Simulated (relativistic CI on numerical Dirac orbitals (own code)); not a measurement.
Radial Dirac CI calculation of Tm¹⁸⁺.

Command:

```sh
python run_levels.py task.json out
```

Input:

```
atom Tm  Z=69  charge=18  electrons=51
nucleus A=169  rms_radius_fm=5.2256
hamiltonian dirac-coulomb  breit=on  qed=on  c_scale=2
orbitals kli  potential=per-configuration
slater_scale 0.6
correlation none
mixing on
grid step=0.0125 r_max=5.46
scf mixing=0.4 start=green max_iterations=150 tolerance=2e-08 node_fill=0.05
configurations
  [Kr] 4d10 4f5
end
```

Output:

```
SCF 1: [Kr] 4d10 4f5
 iter      energy (Ha)   residual   last orbital (Ha)
    1    -12805.721856   5.76e+00    -37.23258
    2    -12933.831809   2.76e+00    -24.88849
    3    -12968.013522   3.17e-01    -16.40365
    4    -12968.634649   1.82e-01    -17.07648
    5    -12968.747566   2.64e-02    -16.51763
    6    -12968.749759   1.58e-03    -16.43899
    7    -12968.749909   6.41e-04    -16.43469
    8    -12968.749976   1.87e-05    -16.43669
    9    -12968.749979   1.45e-05    -16.43675
   10    -12968.749978   9.36e-08    -16.43670
   11    -12968.749978   3.20e-08    -16.43670
   12    -12968.749978   9.54e-11    -16.43670
orbital energies (Ha): 3d5/2 -71.2359  4s -31.1536  4p1/2 -28.3287  4p3/2 -27.9280  4d3/2 -22.9198  4d5/2 -22.8314  4f5/2 -16.4561  4f7/2 -16.4367
configuration averages (Ha): Dirac-Coulomb, Breit, QED
  4f5                         -12968.749978    3.175249    5.657208
levels: no., configuration, term, J, E (cm-1), weight
   1 4f5                    6H*  5/2              0.0  0.98
   2 4f5                    6H*  7/2            854.6  0.99
   3 4f5                    6H*  9/2           1881.4  0.99
   4 4f5                    6H*  11/2          3044.0  0.99
   5 4f5                    6H*  13/2          4310.3  0.99
   6 4f5                    6H*  15/2          5651.8  0.98
   7 4f5                    6F*  1/2           7928.4  0.98
   8 4f5                    6F*  3/2           8178.0  0.98
   9 4f5                    6F*  5/2           8645.0  0.97
  10 4f5                    6F*  7/2           9383.2  0.97
  11 4f5                    6F*  9/2          10386.6  0.98
  12 4f5                    6F*  11/2         11607.8  0.99
  13 4f5                    4G*  5/2          22957.8  0.48
  14 4f5                    4F*  3/2          23187.2  0.98
lowest total energy -12960.191403 Ha
end: converged
```

Against the reference input this run has: speed of light × 2, Slater scale 0.6, end of the grid at 5.46 bohr. The reference run ends at -13437.382642 Ha with Breit and QED terms. With a changed speed of light or nuclear radius the levels are not those of the real ion, and the QED model is not rescaled.
